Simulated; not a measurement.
**Ligand exchange: C2H5BrMg + C4H11N → C2H7MgN + C4H9Br**

Species: C2H5BrMg `C[CH2][Mg][Br]`, singlet; C4H11N (butylamine) `CCCCN`, singlet; C2H7MgN `C[CH2][Mg][NH2]`, singlet; C4H9Br (1-bromobutane) `CCCCBr`, singlet. The partners trade Br for NH2: Mg–Br and C–NH2 bonds give way to Mg–NH2 and C–Br.

Shapes, held fixed at every level: PBE0-D4/def2-TZVP. Flexible molecules stand in one conformer, not always the lowest. Programs: an electronic-structure code. Electronic energies: no zero-point or thermal term.

```tsv
level	kind	ΔE (kJ/mol)	less CCSD(T)/def2-TZVPP
HF/def2-TZVPP	Hartree–Fock	+158.5	+30.7
PBE-D4/def2-TZVPP	GGA	+125.8	-2.0
r2SCAN-D4/def2-TZVPP	meta-GGA	+133.2	+5.4
PBE0-D4/def2-TZVPP	global hybrid	+137.1	+9.3
wB97M-V/def2-TZVPP	range-separated hybrid	+133.3	+5.5
B2PLYP/def2-TZVPP	double hybrid	+128.8	+1.0
CCSD(T)/def2-TZVPP	coupled cluster or CI	+127.8	0.0
```

The highest level, CCSD(T)/def2-TZVPP, gives ΔE = +127.8 kJ/mol; the levels span +125.8 to +158.5. The column of differences is taken from that level and isn't an error. No measured value is set beside it here. Relativity is left out for Br. Outer-core shells of Br, Mg are correlated in most correlated rows, in sets that cover them unevenly.

Time and hardware: 21 timed runs behind this (inputs of 9 to 16 atoms) took 1.7 s to 2.9 min of wall time each (median 6 s), on 2 to 4 threads of various AMD EPYC, Arm Neoverse and Intel Xeon processors, plus one NVIDIA H100 GPU for 7 of the runs. The hosts and some GPUs were shared, and the program was a development build.
